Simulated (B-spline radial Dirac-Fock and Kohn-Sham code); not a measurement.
Method: multi-electron Dirac-Fock with separately optimised hole states, Breit and Lamb-shift corrections added in first order. Computed with a radial B-spline solver. Free atoms and ions in their tabulated ground configurations, energies from the vacuum level.

**Question.** Order these levels by binding energy, lowest first.
A. Ho⁶⁺ 2p3/2
B. Ir⁶⁺ 2p1/2
C. Os⁴⁺ 2p3/2
D. Hg³⁺ 2s
E. Rn⁵⁺ 2p1/2
F. Pt³⁺ 2p1/2

**Answer.** A (8170.9 eV), C (10932.9 eV), B (12923.7 eV), F (13320.0 eV), D (14893.7 eV), E (17397.1 eV).
